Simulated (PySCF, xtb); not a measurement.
Two isomers of C3H5Al

Structure X is `CC#[C][AlH2]`, a singlet and structure Y is `C1=[CH][AlH][CH2]1`, a singlet. Both are isolated molecules in the gas phase, relaxed with B3LYP-D3(BJ)/def2-SVP.

X (Å):

```xyz
9

C    -0.3522    0.5453    0.5327
C    -0.8236   -0.3634   -0.1408
C    -1.3855   -1.4411   -0.9420
Al    0.3779    1.9522    1.5837
H    -0.6203   -2.1930   -1.1963
H    -2.2020   -1.9530   -0.4064
H    -1.7991   -1.0512   -1.8870
H    -0.5697    2.7773    2.5455
H     1.9230    2.2785    1.4828
```

Y (Å):

```xyz
9

C     0.7141    0.0429    0.3934
C    -0.1808    0.5483   -0.4969
C    -1.6427    0.2078   -0.2030
Al   -0.7860   -0.7252    1.3264
H     1.7910    0.2070    0.3074
H     0.0959    1.1604   -1.3732
H    -2.1223   -0.3699   -1.0123
H    -2.2680    1.1015   -0.0328
H    -1.1345   -1.6063    2.6013
```

Quicker runs give these differences E(Y) − E(X): GFN2-xTB +13.0 kcal/mol; HF/STO-3G +1.3 kcal/mol (at GFN2-xTB geometries); r2SCAN-D4/def2-SVP −7.0 kcal/mol (at GFN2-xTB geometries).

**Question.** Which of the two would you expect CCSD(T)/def2-SVP + ΔMP2/def2-TZVPP electronic energies to favour?

**Answer.** Structure Y; the calculation gives E(Y) − E(X) = −3.5 kcal/mol.

The same difference at several levels:

```
                             level               geometry  E(Y) − E(X) (kcal/mol)  departure from the last row (kcal/mol)  job, with rough time for the two
                          GFN2-xTB               GFN2-xTB                     +13.0                                   +16.5                      optimisation
                         HF/STO-3G               GFN2-xTB                      +1.3                                    +4.7               single point, 4.3 s
                r2SCAN-D4/def2-SVP               GFN2-xTB                      −7.0                                    −3.6                single point, 37 s
             B3LYP-D3(BJ)/def2-SVP  B3LYP-D3(BJ)/def2-SVP                      −3.4                                    +0.1             optimisation, 2.6 min
                       HF/def2-SVP  B3LYP-D3(BJ)/def2-SVP                      +2.7                                    +6.1           part of the CCSD(T) run
                      MP2/def2-SVP  B3LYP-D3(BJ)/def2-SVP                      −1.9                                    +1.5           part of the CCSD(T) run
                  CCSD(T)/def2-SVP  B3LYP-D3(BJ)/def2-SVP                      −2.5                                    +1.0                      single point
CCSD(T)/def2-SVP + ΔMP2/def2-TZVPP  B3LYP-D3(BJ)/def2-SVP                      −3.5                                                       single point, 2 min
```

As drawn, Y has 1 C=C, 1 C–Al, 1 C–H in place of 1 C≡C, 1 Al–H. Structure X has no ring, Y a 4-membered ring.

GFN2-xTB, HF/STO-3G, HF/def2-SVP put the two in the other order. The largest departure from CCSD(T)/def2-SVP + ΔMP2/def2-TZVPP is that of GFN2-xTB, 16.5 kcal/mol. A small imaginary or near-zero mode remains, so no thermal terms are given. The last row adds to CCSD(T) the change of the MP2 difference between the two basis sets, here −1.0 kcal/mol.

The correlated steps freeze 8 core orbitals. Codes used: PySCF 2.14.0, xtb 6.7.1; the last row on 2 threads of Intel(R) Xeon(R) Processor @ 2.50GHz (Skylake/Cascade Lake) on a shared host.
